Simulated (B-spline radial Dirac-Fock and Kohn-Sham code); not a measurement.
# Binding energies of Bh⁸⁰⁺ at several levels of theory

System: bohrium as Bh⁸⁰⁺, [Ar] 3d9 (predicted ground configuration).

The density-functional columns are spherical, spin-unpolarised Dirac-Kohn-Sham results without Breit or QED terms: −ε is minus the orbital energy of the initial state and ΔSCF the difference of two total energies. The reference in the last column comes from ΔSCF Dirac-Fock with Breit, self-energy and vacuum polarisation, finite nucleus, configuration average. All numbers are from a B-spline atomic structure program, in eV; a selection of levels is shown. The Kohn-Sham columns are given as differences from the reference. For the 1s level of heavy atoms much of the gap between ΔSCF and the reference is the Breit and QED part, -1266.7 eV here; for other levels the error of the functional can be larger.

| level | LDA −ε − DF | LDA ΔSCF − DF | Dirac-Fock |
| --- | --- | --- | --- |
| K | +225.6 | +1296.3 | 175150.1 |
| L1 | -209.3 | +43.5 | 39902.3 |
| L2 | -93.5 | +232.1 | 38901.7 |
| L3 | -190.8 | +45.6 | 30555.4 |
| M1 | -140.6 | -38.4 | 14710.9 |
| M2 | -101.2 | +9.2 | 14270.8 |
| M3 | -111.5 | -18.6 | 12147.3 |
| M4,5 | -93.3 | +12.4 | 11297.5 |

Values without a named source are computed, but for edge energies of neutral atoms, which are taken from tables.
